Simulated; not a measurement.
Someone proposes this structure and relaxes it. RuC, multiplicity 3.

```xyz
2

Ru    -0.0082     0.0007    -1.1330
C      0.0082    -0.0007     1.1330
```
Charge 0, spin multiplicity 3.

### Question
Where does a relaxation with B3LYP (VWN5)/def2-TZVP with def2 ECPs, unrestricted take it?

### Answer
After 7 energy evaluations the energy has fallen by 72.5 kcal/mol and the intended bonds are there. The end point (C∞v): minimum.

Final geometry:
```xyz
2

Ru    -0.0059     0.0005    -0.8087
C      0.0059    -0.0005     0.8087
```

No other multiplicity that converged ends lower. At the end point <S²> = 2.02. Spin–orbit coupling is left out, which matters for heavy atoms. Bonds are judged by distance (1.2 times the sum of covalent radii, 1.32 for bridging hydrogen, 1.5 where pieces are held stiffly; atoms across a flat four-ring of two O, N, S or halogen bridges, and doubly bridged s-block atoms, are not joined).
